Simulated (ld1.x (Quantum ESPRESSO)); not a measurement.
Cutoff test, Tb, PAW

* Element: Tb (Z = 65)
* Generator: ld1.x (Quantum ESPRESSO) 7.5
* Type: PAW
* Functional: PBE
* Relativity: scalar-relativistic
* Frozen core: [Kr] 4d10
* Valence charge: 19
* Reference configuration: 4f9 5s2 5p6 5d0 6s1.75 6p0 (charge +0.25)
* Partial waves: 5s (bound): rcut 1.70, rcutus 1.75 bohr; 6s (bound): rcut 1.70, rcutus 1.75 bohr; 5p (bound): rcut 2.90, rcutus 3.10 bohr; 6p (bound, empty): rcut 2.90, rcutus 3.10 bohr; 5d (bound, empty): rcut 3.35, rcutus 3.65 bohr; 5d channel at 2.1 Ry: rcut 3.35, rcutus 3.65 bohr; 4f (bound): rcut 1.10, rcutus 1.50 bohr; 4f channel at 0.55 Ry: rcut 1.10, rcutus 1.50 bohr
* Local potential: all-electron potential smoothed inside 2.95 bohr (lloc = -1)
* Core correction: Bessel-smoothed model core inside 1.15 bohr
* Augmentation charge: PSQ, inside the norm-conserving radii

The pseudo-atom Hamiltonian at the reference potential is diagonalised in spherical Bessel functions j_l(qr) that vanish at 20 bohr, with q² up to the cutoff. All-electron valence levels (Ry): 5s -3.5991, 6s -0.3600, 5p -1.9340, 6p -0.1585, 5d -0.1914, 4f -0.3308.

How do the lowest levels (Ry) of each channel move with the cutoff, and are there ghosts?

| cutoff (Ry) | s #1 | s #2 | s #3 | p #1 | p #2 | p #3 | d #1 | d #2 | f #1 | Σ f·Δε (mRy) |
| --- | --- | --- | --- | --- | --- | --- | --- | --- | --- | --- |
| 8 | -3.5170 | -0.3539 | -0.0442 | -1.9332 | -0.1278 | 0.0174 | -0.1913 | 0.0068 | 0.0555 | 3656.5 |
| 15 | -3.5956 | -0.3599 | -0.0454 | -1.9340 | -0.1579 | 0.0057 | -0.1914 | 0.0067 | 0.0554 | 3483.4 |
| 25 | -3.5990 | -0.3600 | -0.0454 | -1.9340 | -0.1584 | 0.0056 | -0.1914 | 0.0067 | 0.0549 | 3471.2 |
| 40 | -3.5991 | -0.3600 | -0.0454 | -1.9340 | -0.1585 | 0.0056 | -0.1914 | 0.0067 | -0.2430 | 789.8 |
| 60 | -3.5991 | -0.3600 | -0.0454 | -1.9340 | -0.1585 | 0.0056 | -0.1914 | 0.0067 | -0.3289 | 17.0 |
| 90 | -3.5992 | -0.3600 | -0.0454 | -1.9340 | -0.1585 | 0.0056 | -0.1914 | 0.0067 | -0.3304 | 3.3 |
| 120 | -3.5992 | -0.3600 | -0.0454 | -1.9340 | -0.1585 | 0.0056 | -0.1914 | 0.0067 | -0.3307 | 1.0 |
| 180 | -3.5992 | -0.3600 | -0.0454 | -1.9340 | -0.1585 | 0.0056 | -0.1914 | 0.0067 | -0.3308 | 0.2 |
| 400 | -3.5992 | -0.3600 | -0.0454 | -1.9340 | -0.1585 | 0.0056 | -0.1914 | 0.0067 | -0.3308 | 0.0 |

Result: no extra level below or beside the all-electron valence levels (s, p, d, f tested); 10 mRy is reached at 80 Ry and 1 mRy at 140 Ry.

Test run stopped at test 4 of 7 (negative rho).

The run behind this needed 2.3 s of wall time on one thread (processor not recorded).
